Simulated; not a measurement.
Values are calculated unless marked as measured or tabulated.
Correlation energies from several functionals, in hartree. Species: Cu+ [Ar] 3d10; Sb3+ [Kr] 4d10 5s2; No [Rn] 5f14 7s2; Ti4+ [Ar]; Bk87+ [Ne]. Code: a radial shooting solver on a logarithmic mesh with Libxc functionals. Model: non-relativistic Kohn-Sham, exchange-only PBE, spin-polarised, spherical densities, point nucleus. Every spin shell is full or empty, so the densities are truly spherical. Functionals are evaluated on that one density, not self-consistently.

PW92: Cu+ -2.5116; Sb3+ -4.7265; No -10.970; Ti4+ -1.5852; Bk87+ -1.5111
Wigner: Cu+ -1.4914; Sb3+ -2.5869; No -5.5262; Ti4+ -0.95730; Bk87+ -0.56090
PBEsol: Cu+ -1.5161; Sb3+ -2.9658; No -7.3589; Ti4+ -0.88729; Bk87+ -0.54487
P86: Cu+ -1.4997; Sb3+ -2.9719; No -7.4023; Ti4+ -0.87685; Bk87+ -1.0712
AM05: Cu+ -2.3119; Sb3+ -4.4055; No -10.391; Ti4+ -1.4447; Bk87+ -1.3703
OP (B88): Cu+ -1.3046; Sb3+ -2.4257; No -5.5633; Ti4+ -0.79783; Bk87+ -0.52642
TPSS: Cu+ -1.3266; Sb3+ -2.6237; No -6.6087; Ti4+ -0.76911; Bk87+ -0.45601
SCAN: Cu+ -1.3393; Sb3+ -2.6173; No -6.6865; Ti4+ -0.74895; Bk87+ -0.44553
B95: Cu+ -1.5829; Sb3+ -3.2223; No -8.2674; Ti4+ -0.92973; Bk87+ -0.82326
Tao-Mo: Cu+ -1.2610; Sb3+ -2.5350; No -6.4925; Ti4+ -0.71084; Bk87+ -0.41747

Timing: 5 timed runs behind this took 0.08 to 0.36 s of wall time each (median 0.17 s), on one thread (processor not recorded).
